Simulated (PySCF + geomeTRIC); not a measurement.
All values below come from PBE0-D4/def2-TZVP (PySCF + geomeTRIC). In this run the bonds changed from the drawn structure [SiH2]=[Si]1C=C1. fastk is a local helper that only speeds up exchange builds. No frequencies were computed at this level; a stability line speaks of the orbitals, not of the geometry.

```python
import json, numpy as np
from pyscf import gto, dft
from fastk import lowrank_exchange
atoms = """
Si     1.502947     0.830387    -0.621217
Si     0.426865    -0.412736     0.904143
C     -1.471177    -0.129019     0.786076
C     -1.140369    -1.221501     0.139141
H      2.858236     0.870366    -0.029101
H      1.834405     1.671502    -1.823781
H     -2.371426     0.402635     1.037247
H     -1.639482    -2.011634    -0.392506
"""
def scf(charge, spin, dm0=None):
    mol = gto.M(atom=atoms, basis='def2-tzvp', ecp={}, charge=charge, spin=spin, verbose=3, max_memory=3780)
    mf = dft.KS(mol, xc='pbe0').density_fit(auxbasis="def2-universal-jkfit")
    mf.disp = 'd4'
    mf.grids.level = 3
    mf.conv_tol = 1e-8
    mf.max_cycle = 60
    mf.kernel(dm0)
    if not mf.converged:
        mf = mf.newton().run(mf.mo_coeff, mf.mo_occ).undo_soscf()
    return mf
mf = scf(0, 0)
from pyscf.geomopt.geometric_solver import kernel as optimize
path = []
done, mol = optimize(mf, maxsteps=80, assert_convergence=False, callback=lambda env: path.append((env["energy"], bool(env["g_scanner"].converged))))
res = dict(converged=bool(done and path[-1][1]), energy=path[-1][0], path=[e for e, c in path], xyz=mol.atom_coords(unit="Angstrom").tolist(), nao=mol.nao)
json.dump(res, open("result.json", "w"))
```

Output:

```
converged SCF energy = -657.128291219623
Geometry optimization cycle 1
converged SCF energy = -657.128291216426
cycle 1: E = -657.128291216  dE = -657.128  norm(grad) = 0.0674817
Geometry optimization cycle 2
converged SCF energy = -657.136061989938
cycle 2: E = -657.13606199  dE = -0.00777077  norm(grad) = 0.0258757
Geometry optimization cycle 3
converged SCF energy = -657.140244719554
cycle 3: E = -657.14024472  dE = -0.00418273  norm(grad) = 0.0172852
Geometry optimization cycle 4
converged SCF energy = -657.14347258141
cycle 4: E = -657.143472581  dE = -0.00322786  norm(grad) = 0.0211519
Geometry optimization cycle 5
converged SCF energy = -657.146514627767
cycle 5: E = -657.146514628  dE = -0.00304205  norm(grad) = 0.0274566
Geometry optimization cycle 6
converged SCF energy = -657.150839433863
cycle 6: E = -657.150839434  dE = -0.00432481  norm(grad) = 0.0248424
Geometry optimization cycle 7
converged SCF energy = -657.158238134397
cycle 7: E = -657.158238134  dE = -0.0073987  norm(grad) = 0.021801
Geometry optimization cycle 8
converged SCF energy = -657.165148411786
cycle 8: E = -657.165148412  dE = -0.00691028  norm(grad) = 0.0432525
Geometry optimization cycle 9
converged SCF energy = -657.170641591713
cycle 9: E = -657.170641592  dE = -0.00549318  norm(grad) = 0.048166
Geometry optimization cycle 10
converged SCF energy = -657.177649153963
cycle 10: E = -657.177649154  dE = -0.00700756  norm(grad) = 0.0463794
Geometry optimization cycle 11
converged SCF energy = -657.186232109677
cycle 11: E = -657.18623211  dE = -0.00858296  norm(grad) = 0.0542409
Geometry optimization cycle 12
converged SCF energy = -657.179388987191
cycle 12: E = -657.179388987  dE = 0.00684312  norm(grad) = 0.0665201
Geometry optimization cycle 13
converged SCF energy = -657.195924134865
cycle 13: E = -657.195924135  dE = -0.0165351  norm(grad) = 0.0533787
Geometry optimization cycle 14
converged SCF energy = -657.208878761803
cycle 14: E = -657.208878762  dE = -0.0129546  norm(grad) = 0.0428028
Geometry optimization cycle 15
converged SCF energy = -657.216242362284
cycle 15: E = -657.216242362  dE = -0.0073636  norm(grad) = 0.0467198
Geometry optimization cycle 16
converged SCF energy = -657.219602304578
cycle 16: E = -657.219602305  dE = -0.00335994  norm(grad) = 0.0306412
Geometry optimization cycle 17
converged SCF energy = -657.220761954023
cycle 17: E = -657.220761954  dE = -0.00115965  norm(grad) = 0.0260141
Geometry optimization cycle 18
converged SCF energy = -657.223838057073
cycle 18: E = -657.223838057  dE = -0.0030761  norm(grad) = 0.00869943
Geometry optimization cycle 19
converged SCF energy = -657.224082233558
cycle 19: E = -657.224082234  dE = -0.000244176  norm(grad) = 0.00463432
Geometry optimization cycle 20
converged SCF energy = -657.224167236108
cycle 20: E = -657.224167236  dE = -8.50026e-05  norm(grad) = 0.0023089
Geometry optimization cycle 21
converged SCF energy = -657.224191668723
cycle 21: E = -657.224191669  dE = -2.44326e-05  norm(grad) = 0.00120671
Geometry optimization cycle 22
converged SCF energy = -657.224198335395
cycle 22: E = -657.224198335  dE = -6.66667e-06  norm(grad) = 0.000589371
Geometry optimization cycle 23
converged SCF energy = -657.224199602781
cycle 23: E = -657.224199603  dE = -1.26739e-06  norm(grad) = 0.000442245
Geometry optimization cycle 24
converged SCF energy = -657.224200049585
cycle 24: E = -657.22420005  dE = -4.46804e-07  norm(grad) = 0.000303012
<class 'geometric.internal.Distance'> : 8
<class 'geometric.internal.Angle'> : 8
<class 'geometric.internal.LinearAngle'> : 2
<class 'geometric.internal.OutOfPlane'> : 3
<class 'geometric.internal.Dihedral'> : 11
<class 'geometric.internal.TranslationX'> : 1
<class 'geometric.internal.TranslationY'> : 1
<class 'geometric.internal.TranslationZ'> : 1
<class 'geometric.internal.RotationA'> : 1
<class 'geometric.internal.RotationB'> : 1
<class 'geometric.internal.RotationC'> : 1
Step    0 : Gradient = 2.386e-02/3.609e-02 (rms/max) Energy = -657.1282912164
Step    1 : Displace = 9.206e-02/1.491e-01 (rms/max) Trust = 1.000e-01 (=) Grad = 9.148e-03/1.741e-02 (rms/max) E (change) = -657.1360619899 (-7.771e-03) Quality = 1.346
Step    2 : Displace = 1.138e-01/2.165e-01 (rms/max) Trust = 1.414e-01 (+) Grad = 6.111e-03/1.063e-02 (rms/max) E (change) = -657.1402447196 (-4.183e-03) Quality = 1.319
Step    3 : Displace = 1.773e-01/3.435e-01 (rms/max) Trust = 2.000e-01 (+) Grad = 7.478e-03/1.156e-02 (rms/max) E (change) = -657.1434725814 (-3.228e-03) Quality = 1.543
Step    4 : Displace = 2.829e-01/5.645e-01 (rms/max) Trust = 2.828e-01 (+) Grad = 9.707e-03/1.823e-02 (rms/max) E (change) = -657.1465146278 (-3.042e-03) Quality = 0.911
Step    5 : Displace = 8.765e-02/1.489e-01 (rms/max) Trust = 3.000e-01 (+) Grad = 8.783e-03/1.691e-02 (rms/max) E (change) = -657.1508394339 (-4.325e-03) Quality = 2.118
Step    6 : Displace = 1.844e-01/3.692e-01 (rms/max) Trust = 3.000e-01 (=) Grad = 7.708e-03/1.235e-02 (rms/max) E (change) = -657.1582381344 (-7.399e-03) Quality = 1.665
Step    7 : Displace = 2.759e-01/4.976e-01 (rms/max) Trust = 3.000e-01 (=) Grad = 1.529e-02/3.283e-02 (rms/max) E (change) = -657.1651484118 (-6.910e-03) Quality = 0.698
Step    8 : Displace = 1.302e-01/1.792e-01 (rms/max) Trust = 3.000e-01 (=) Grad = 1.703e-02/3.567e-02 (rms/max) E (change) = -657.1706415917 (-5.493e-03) Quality = 1.061
Step    9 : Displace = 2.265e-01/4.170e-01 (rms/max) Trust = 3.000e-01 (=) Grad = 1.640e-02/3.298e-02 (rms/max) E (change) = -657.1776491540 (-7.008e-03) Quality = 1.140
Step   10 : Displace = 1.981e-01/2.650e-01 (rms/max) Trust = 3.000e-01 (=) Grad = 1.918e-02/4.042e-02 (rms/max) E (change) = -657.1862321097 (-8.583e-03) Quality = 1.222
Step   11 : Displace = 3.034e-01/4.462e-01 (rms/max) Trust = 3.000e-01 (=) Grad = 2.352e-02/4.231e-02 (rms/max) E (change) = -657.1793889872 (+6.843e-03) Quality = -0.725
Step   12 : Displace = 1.546e-01/2.535e-01 (rms/max) Trust = 1.500e-01 (-) Grad = 1.887e-02/3.215e-02 (rms/max) E (change) = -657.1959241349 (-1.654e-02) Quality = 0.667
Step   13 : Displace = 1.223e-01/2.235e-01 (rms/max) Trust = 1.500e-01 (=) Grad = 1.513e-02/2.873e-02 (rms/max) E (change) = -657.2088787618 (-1.295e-02) Quality = 1.699
Step   14 : Displace = 2.063e-01/2.933e-01 (rms/max) Trust = 2.121e-01 (+) Grad = 1.652e-02/3.118e-02 (rms/max) E (change) = -657.2162423623 (-7.364e-03) Quality = 0.494
Step   15 : Displace = 1.113e-01/2.226e-01 (rms/max) Trust = 2.121e-01 (=) Grad = 1.083e-02/2.010e-02 (rms/max) E (change) = -657.2196023046 (-3.360e-03) Quality = 0.406
Step   16 : Displace = 1.699e-01/2.416e-01 (rms/max) Trust = 2.121e-01 (=) Grad = 9.197e-03/1.701e-02 (rms/max) E (change) = -657.2207619540 (-1.160e-03) Quality = 0.288
Step   17 : Displace = 1.002e-01/1.678e-01 (rms/max) Trust = 2.121e-01 (=) Grad = 3.076e-03/5.284e-03 (rms/max) E (change) = -657.2238380571 (-3.076e-03) Quality = 1.046
Step   18 : Displace = 2.308e-02/3.204e-02 (rms/max) Trust = 3.000e-01 (+) Grad = 1.638e-03/3.132e-03 (rms/max) E (change) = -657.2240822336 (-2.442e-04) Quality = 0.790
Step   19 : Displace = 1.307e-02/2.059e-02 (rms/max) Trust = 3.000e-01 (=) Grad = 8.163e-04/1.447e-03 (rms/max) E (change) = -657.2241672361 (-8.500e-05) Quality = 1.199
Step   20 : Displace = 5.052e-03/7.446e-03 (rms/max) Trust = 3.000e-01 (=) Grad = 4.266e-04/6.882e-04 (rms/max) E (change) = -657.2241916687 (-2.443e-05) Quality = 1.206
Step   21 : Displace = 4.083e-03/7.125e-03 (rms/max) Trust = 3.000e-01 (=) Grad = 2.084e-04/3.618e-04 (rms/max) E (change) = -657.2241983354 (-6.667e-06) Quality = 1.054
Step   22 : Displace = 1.616e-03/2.464e-03 (rms/max) Trust = 3.000e-01 (=) Grad = 1.564e-04/3.518e-04 (rms/max) E (change) = -657.2241996028 (-1.267e-06) Quality = 1.139
Step   23 : Displace = 8.715e-04/1.416e-03 (rms/max) Trust = 3.000e-01 (=) Grad = 1.071e-04/2.174e-04 (rms/max) E (change) = -657.2242000496 (-4.468e-07) Quality = 1.375
Converged! =D
```

Cost: very roughly 6 core-minutes.
